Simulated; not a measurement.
Reactions of C$_{3}$H$_{9}$NS, SMILES `CCSCN`.

Program: an electronic-structure code. Geometries: PBE0-D4/def2-TZVP. ΔE: electronic, gas phase. CCSD(T)/CBS adds triple-zeta CCSD(T) − MP2 to the extrapolated MP2 energy (def2 sets, frozen cores). This one scheme is used for every species, atoms too. Functionals use def2-TZVPP. No spin–orbit coupling; open shells (•) take unrestricted orbitals. Spin–orbit coupling would lower the free atoms: a little for C, S. def2 core potentials past Kr. For Sb, Se outer-core shells are correlated without core-valence functions, so the limit isn't a true one: a few kJ/mol of doubt a bond, and 10 to 20 or more in all where bonds break to atoms. Scalar relativity is left out up to krypton. Each species was taken in one conformer, which may not be the lowest.

```json
{"reaction": "`CCSCN` + `[CH3][SbH][OH]` → `CC[O][SbH][CH3]` + `NCS`", "ωB97M-V (kJ/mol)": "47", "B2PLYP (kJ/mol)": "47", "ωB97X-V (kJ/mol)": "45", "CCSD(T)/CBS(def2) (kJ/mol)": "50"}
{"reaction": "`CCSCN` → `CCNCS`", "ωB97M-V (kJ/mol)": "24", "B2PLYP (kJ/mol)": "23", "ωB97X-V (kJ/mol)": "22", "CCSD(T)/CBS(def2) (kJ/mol)": "25"}
{"reaction": "`CCSCN` + H₂Se → `CC[SeH]` + `NCS`", "ωB97M-V (kJ/mol)": "14", "B2PLYP (kJ/mol)": "9", "ωB97X-V (kJ/mol)": "14", "CCSD(T)/CBS(def2) (kJ/mol)": "12"}
{"reaction": "`CCSCN` → 3 C• + 9 H• + N• + S•", "ωB97M-V (kJ/mol)": "5174", "B2PLYP (kJ/mol)": "5093", "ωB97X-V (kJ/mol)": "5168", "CCSD(T)/CBS(def2) (kJ/mol)": "5150"}
{"reaction": "`CCSCN` + `N#CC[SeH]` → `C[Se]CC#N` + `CSCN`", "ωB97M-V (kJ/mol)": "-12", "B2PLYP (kJ/mol)": "-15", "ωB97X-V (kJ/mol)": "-12", "CCSD(T)/CBS(def2) (kJ/mol)": "-12"}
{"reaction": "`CCSCN` + H–F → `NCSCF` + CH₄", "ωB97M-V (kJ/mol)": "38", "B2PLYP (kJ/mol)": "35", "ωB97X-V (kJ/mol)": "35", "CCSD(T)/CBS(def2) (kJ/mol)": "51"}
{"reaction": "`CCSCN` + `C[CH2][AlH2]` → `C[CH2][AlH][CH2]N` + `CCS`", "ωB97M-V (kJ/mol)": "-17", "B2PLYP (kJ/mol)": "-17", "ωB97X-V (kJ/mol)": "-14", "CCSD(T)/CBS(def2) (kJ/mol)": "-15"}
{"reaction": "`CCSCN` → `[CH2]` (triplet) + `CSCN`", "ωB97M-V (kJ/mol)": "437", "B2PLYP (kJ/mol)": "423", "ωB97X-V (kJ/mol)": "445", "CCSD(T)/CBS(def2) (kJ/mol)": "436"}
{"reaction": "`CCSCN` + H₂S → `CCSCS` + NH₃", "ωB97M-V (kJ/mol)": "-12", "B2PLYP (kJ/mol)": "-13", "ωB97X-V (kJ/mol)": "-10", "CCSD(T)/CBS(def2) (kJ/mol)": "-16"}
{"reaction": "`CCSCN` → `CNCSC`", "ωB97M-V (kJ/mol)": "33", "B2PLYP (kJ/mol)": "30", "ωB97X-V (kJ/mol)": "31", "CCSD(T)/CBS(def2) (kJ/mol)": "34"}
```

Largest T1 diagnostic: 0.013, for `[CH3][SbH][OH]`.

Wall-clock times of runs on species here (2 to 15 atoms): PBE0-D4/def2-TZVPP single point (21 runs), 0.15 to 5.5 s each on 2 to 4 threads, plus one NVIDIA H100 GPU for one of the runs; wB97X-V/def2-TZVPP single point (21 runs), 0.4 to 14 s each on 2 to 4 threads, plus one NVIDIA H100 GPU for one of the runs; PBE0-D4/def2-TZVP relaxation (21 runs), 0.6 to 58 s each on 2 to 4 threads, plus one NVIDIA H100 GPU for one of the runs; CCSD(T)/def2-TZVPP single point (21 runs), 0.25 s to 16 min each on 2 to 4 threads, plus one NVIDIA H100 GPU for one of the runs. They ran on various AMD EPYC, Arm Neoverse and Intel Xeon processors (where recorded). Some hosts and some GPUs were shared, so the times are rough. The program was a development build.
